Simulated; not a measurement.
Reactions of BBrCl2 (`ClB(Cl)Br`).

Computed with an electronic-structure code on PBE0-D4/def2-TZVP structures; ΔE is electronic, products minus reactants. CCSD(T)/CBS adds triple-zeta CCSD(T) − MP2 to the extrapolated MP2 energy (def2 sets, frozen cores). This one scheme is used for every species. DFT in def2-TZVPP. Elements past krypton have def2 core potentials. For Br, In outer-core shells are correlated without core-valence functions, which leaves a few kJ/mol of doubt a bond. Scalar relativity is left out up to krypton. Each species was taken in one conformer, which may not be the lowest.

```
                                                       reaction  ωB97X-V (kcal/mol)  CCSD(T)/CBS(def2) (kcal/mol)
              `ClB(Cl)Br` + `CCB(C)F` → `CB(Cl)Br` + `CB(F)CCl`                19.8                          19.9
            `ClB(Cl)Br` + `CC(=O)Cl` → `ClB(Cl)Cl` + `CC(=O)Br`                -2.9                          -2.7
            `ClB(Cl)Br` + `FC(Br)Br` → `ClB(Br)Br` + `FC(Cl)Br`                 2.7                           2.2
            `ClB(Cl)Br` + `COB(S)OC` → `SB(Cl)Cl` + `COB(Br)OC`                -5.0                          -5.0
`ClB(Cl)Br` + `C[CH2][InH][OH]` → `CCB(Cl)Br` + `[OH][InH][Cl]`               -22.7                         -21.3
                        `ClB(Cl)Br` + CH₃SH → `CSB(Cl)Cl` + HBr                -3.6                          -3.5
          `ClB(Cl)Br` + `CCCCC(C)C` → `CCB(Cl)Br` + `CC(C)CCCl`                18.5                          18.9
            `ClB(Cl)Br` + `CC(C)OBS` → `ClBBr` + `CC(C)OB(S)Cl`                -1.9                          -2.2
```

Largest T1 diagnostic: 0.015, for `[OH][InH][Cl]`.

Wall-clock times of runs on species here (2 to 23 atoms): PBE0-D4/def2-TZVPP single point (24 runs), 0.35 to 25 s each on 2 to 4 threads, plus one NVIDIA H100 GPU for 6 of the runs; PBE0-D4/def2-TZVP vibrational analysis (18 runs), 3.5 s to 3.1 min each on 2 to 4 threads, plus one NVIDIA H100 GPU for one of the runs. They ran on various AMD EPYC, Arm Neoverse and Intel Xeon processors (where recorded). Some hosts and some GPUs were shared with other jobs. The program was a development build.
